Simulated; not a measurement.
A set of 12 reactions (isomerisation), with CCSD(T)/CBS values in kJ/mol:

```csv
reaction,ΔE
`[CH3][GeH]([NH2])[SiH3]` → `[NH2][GeH2][CH2][SiH3]`,9.2
`[GeH3][CH2]Br` → `[CH3][GeH2][Br]`,-151.4
`N[SiH2]OCF` → `NC(F)O[SiH3]`,87.3
`C=C[SiH2][SiH2]C` → `C[SiH]1C[SiH2]C1`,-112.7
`N[SiH2]CS` → `NCS[SiH3]`,70.5
`C[Si]1(N)CO1` → `CN([SiH3])C=O`,74.0
`CB(O)[SiH2]O` → `C[SiH](O)BO`,18.1
`CCC(CC)(CC)CC` → `CC(C)C(C)C(C)(C)C`,-0.9
`[CH3][GeH]([NH2])[SiH3]` → `NC[SiH2][GeH3]`,84.4
`CNB[SiH2]C` → `CB[SiH](C)N`,26.9
`N[CH]([SiH3])[SnH3]` → `C[NH][SnH2][SiH3]`,-52.4
`OC([SiH3])[SiH3]` → `C[SiH2][SiH2]O`,-202.9
```

Computed with an electronic-structure code on PBE0-D4/def2-TZVP structures; ΔE is electronic, products minus reactants. CCSD(T)/CBS is the MP2 limit (def2-TZVPP, def2-QZVPP) plus CCSD(T) − MP2 in def2-TZVPP, frozen cores. DFT in def2-TZVPP. B3LYP here is the variant with VWN-RPA as its local correlation; programs differ in this. def2 core potentials past Kr. For Br, Ge, Sn outer-core shells are correlated without core-valence functions, which leaves a few kJ/mol of doubt a bond. Scalar relativity is left out up to krypton. One conformer a species, not always the lowest.

Give the mean, mean absolute and largest difference (level minus CCSD(T)/CBS, kJ/mol) for: r2SCAN-D4, B3LYP-D4, ωB97X-V, ωB97M-V, PBE, PBE0, B3LYP, SCS-MP2/def2-TZVPP, CCSD/def2-TZVPP, HF/def2-QZVPP, SCS-MP2/def2-QZVPP, HF/CBS(def2), MP2/CBS(def2), CCSD/CBS(def2). (Best estimate.)

The program gave:
| level | mean | mean absolute | largest |
| --- | --- | --- | --- |
| r2SCAN-D4 | -1.9 | 3.8 | -6.8 |
| B3LYP-D4 | -0.1 | 5.9 | -21.7 |
| ωB97X-V | -2.0 | 4.2 | -11.4 |
| ωB97M-V | -0.9 | 4.0 | -12.2 |
| PBE | -0.5 | 7.8 | -15.7 |
| PBE0 | -2.0 | 5.8 | 9.4 |
| B3LYP | 0.1 | 7.0 | -20.5 |
| SCS-MP2/def2-TZVPP | -0.4 | 3.2 | -12.3 |
| CCSD/def2-TZVPP | 0.0 | 2.3 | -9.2 |
| HF/def2-QZVPP | -4.1 | 9.8 | -36.0 |
| SCS-MP2/def2-QZVPP | -0.6 | 2.2 | -5.3 |
| HF/CBS(def2) | -4.1 | 9.8 | -35.7 |
| MP2/CBS(def2) | -1.2 | 5.3 | -20.1 |
| CCSD/CBS(def2) | -0.4 | 1.4 | -3.2 |

The largest T1 diagnostic in the set is 0.015, for `CN([SiH3])C=O` (customary mark 0.02).

CCSD(T)/CBS is a level of theory with its own doubt, and the functionals carry their triple-zeta basis error, so these figures describe this set and don't rank the functionals.

Wall times of runs on species here (8 to 29 atoms): PBE0-D4/def2-TZVPP single point (23 runs), 1 to 11 s each on 4 to 5 threads, plus one NVIDIA H100 GPU for 2 of the runs; wB97X-V/def2-TZVPP single point (23 runs), 2.4 to 13 s each on 4 to 5 threads, plus one NVIDIA H100 GPU for 2 of the runs; MP2/def2-QZVPP single point (23 runs), 6.5 to 46 s each on 4 to 5 threads, plus one NVIDIA H100 GPU for 2 of the runs; CCSD(T)/def2-TZVPP single point (23 runs), 25 s to 18 min each on 4 to 5 threads, plus one NVIDIA H100 GPU for 2 of the runs. They ran on various AMD EPYC, Arm Neoverse and Intel Xeon processors. The hosts and some GPUs were shared, and the program was a development build.
